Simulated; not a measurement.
Values are calculated unless marked as measured or tabulated.
Species: Ag3+. Configuration: [Ar] 3d10 4s2 4p5.75 4d8 5s0.25 (fractional occupations, a model configuration). Code: a radial shooting solver on a logarithmic mesh with Libxc functionals. Model: scalar-relativistic Kohn-Sham, OLYP, spin-polarised, spherical densities, finite nucleus; open shells are filled with parallel spins first (spin-orbit coupling, left out, can overturn this in heavy ions); Fermi nuclear charge, rms radius 4.5454 fm.

Normalised radial functions P(r) = r R(r), r in bohr:

```
   r/bohr * 4s down, o 4p up (the largest magnitude, 1.19, reaches the edge; | marks zero, & curves that meet)
 0.003772                             o  *
 0.005764                             o   *
 0.008808                             |o   *
  0.01346                             | o   *
  0.02057                             |  o  *
  0.03117                             |  * o
  0.04764                          *  |       o
  0.07279                    *        |        o
   0.1112                    *        |    o
     0.17                       o     |  *
   0.2597               o             |              *
   0.3937                       o     |     *
   0.6016         *                   |                o
   0.9193  *                          |                         o
    1.405                 *           |              o
    2.147                           * |   o
    3.254                             &
    4.972                             &
    7.598                             &
```

4s down: eigenvalue -134.56 eV, 3 radial nodes at r = 0.0391, 0.157, 0.438 bohr, <r> = 0.903 bohr, 90 % of the charge inside 1.31 bohr. 4p up: eigenvalue -99.701 eV, 2 radial nodes at r = 0.139, 0.443 bohr, <r> = 0.982 bohr, 90 % of the charge inside 1.44 bohr.

Cost: the run behind this needed 0.21 s of wall time on one thread (processor not recorded).
